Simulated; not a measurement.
Reaction (ligand exchange at the Si–C bond): `CC(=S)[SiH](F)Cl` + `C[SiH](S)Cl` → `C[Si@@H](Cl)S[Si@@H](F)Cl` + `CC=S`

Program: an electronic-structure code. Geometries: PBE0-D4/def2-TZVP. ΔE: electronic, gas phase. CCSD(T)/CBS adds triple-zeta CCSD(T) − MP2 to the extrapolated MP2 energy (def2 sets, frozen cores). DFT in def2-TZVPP. B3LYP here is the variant with VWN-RPA as its local correlation; programs differ in this. One conformer a species, not always the lowest.

Is it downhill or uphill in electronic energy at CCSD(T)/CBS, and by how much? (An estimate is asked.)

The program gave: Downhill: ΔE = -0.68 eV.

What do these levels give: PBE-D4, PBE0-D4, B3LYP-D4, ωB97X-V, PBE, r2SCAN, PBE0, B3LYP, HF/def2-TZVPP, HF/def2-QZVPP, SCS-MP2/def2-QZVPP, MP2/CBS(def2)? (An estimate is asked.)

The program gave: PBE-D4 -0.68, PBE0-D4 -0.71, B3LYP-D4 -0.68, ωB97X-V -0.69, PBE -0.65, r2SCAN -0.70, PBE0 -0.68, B3LYP -0.63, HF/def2-TZVPP -0.69, HF/def2-QZVPP -0.68, SCS-MP2/def2-QZVPP -0.67, MP2/CBS(def2) -0.71 eV.

Largest T1 diagnostic among the species: 0.016.

From PBE to PBE0 (25 % exact exchange), in def2-TZVPP and without D4, ΔE moves by −0.03 eV. The D4 term adds −0.06 eV with B3LYP and −0.03 eV with PBE0; it sums over pairs of atoms, weighted by their polarisabilities, and B3LYP, whose exchange is more repulsive, gets the larger term.

Wall times of runs on species here (7 to 12 atoms): PBE-D4/def2-TZVPP single point (4 runs), 1 to 12 s each on 2 to 4 threads, plus one NVIDIA H100 GPU for one of the runs; PBE0-D4/def2-TZVP vibrational analysis (3 runs), 28 s to 8 min each on 2 to 4 threads. They ran on AMD EPYC 7R13 or Arm Neoverse V1 (where recorded). Some hosts and some GPUs were shared, and the program was a development build.
